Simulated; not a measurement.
Results of a calculation; reference values are marked as such.
Species: the americium ion Am+. Configuration: [Rn] 5f7 7s1. Code: a radial shooting solver on a logarithmic mesh with Libxc functionals. Model: scalar-relativistic Kohn-Sham, exchange-only B88, spin-polarised, spherical densities, point nucleus; open shells are filled with parallel spins first (spin-orbit coupling, left out, can overturn this in heavy ions).

Normalised radial functions P(r) = r R(r), r in bohr:

r	7s up
0.001965	0.0356
0.003227	0.0429
0.005257	0.0450
0.008632	0.0342
0.01406	0.0025
0.02309	-0.0458
0.03762	-0.0656
0.06177	0.0068
0.1006	0.0943
0.1653	-0.0294
0.2692	-0.1118
0.4421	0.1600
0.7202	-0.0103
1.183	-0.2822
1.927	0.2049
3.164	0.6047
5.154	0.3584
8.463	0.0555
13.79	0.0014

7s up: eigenvalue -9.131 eV, 6 radial nodes at r = 0.0145, 0.0600, 0.154, 0.337, 0.712, 1.65 bohr, <r> = 3.71 bohr, 90 % of the charge inside 5.36 bohr.

Time and hardware: the calculation behind this took 0.5 s (wall time) on one thread (processor not recorded).
